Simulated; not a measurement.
`F[SiH2]CBr` + `[AlH2][Cl]` → `F[SiH2][AlH][Cl]` + `CBr`  (formal exchange of groups at the Si–C bond)

Isolated molecules relaxed with PBE0-D4/def2-TZVP; ΔE leaves out vibrations. CCSD(T)/CBS adds triple-zeta CCSD(T) − MP2 to the extrapolated MP2 energy (def2 sets, frozen cores). This one scheme is used for every species. Functionals use def2-TZVPP. For Br outer-core shells are correlated without core-valence functions, which leaves a few kJ/mol of doubt a bond. Scalar relativity is left out up to krypton. One conformer a species, not always the lowest.

(1) Is it downhill or uphill in electronic energy at CCSD(T)/CBS, and by how much? (Estimate.)

(2) What do these levels give: r2SCAN-D4, r2SCAN0-D4, B2PLYP, BLYP, CAM-B3LYP, RPA@PBE/def2-TZVPP? (Estimate.)

Largest T1 diagnostic among the species: 0.011.

## Answers

(1) Computed: Uphill: ΔE = +7.7 kJ/mol.

(2) The calculation gave: r2SCAN-D4 2.7, r2SCAN0-D4 4.1, B2PLYP 5.2, BLYP -4.8, CAM-B3LYP 5.1, RPA@PBE/def2-TZVPP 7.0 kJ/mol.

The D4 term adds +3.6 kJ/mol with B3LYP and +1.7 kJ/mol with PBE0; it sums over pairs of atoms, weighted by their polarisabilities, and B3LYP, whose exchange is more repulsive, gets the larger term. Leaving LDA and LC-ωPBE aside and taking each functional with its dispersion term where it has one, the values, not all of them listed here, spread over 20.5 kJ/mol, from PBE-D4 to ωB97M-V. LDA lies +8.9 kJ/mol from PBE without D4.

B3LYP here is the variant with VWN-RPA as its local correlation; programs differ in this.

Wall-clock times of runs on species here (4 to 8 atoms): PBE-D4/def2-TZVPP single point (4 runs), 0.5 to 1.7 s each; r2SCAN-D4/def2-TZVPP single point (4 runs), 1.2 to 3.5 s each; wB97M-V/def2-TZVPP single point (4 runs), 1.8 to 8 s each; PBE0-D4/def2-TZVP vibrational analysis (4 runs), 2.9 to 88 s each. They ran on 2 to 4 threads of various Arm Neoverse and Intel Xeon processors (where recorded). Some hosts were shared, and the program was a development build.
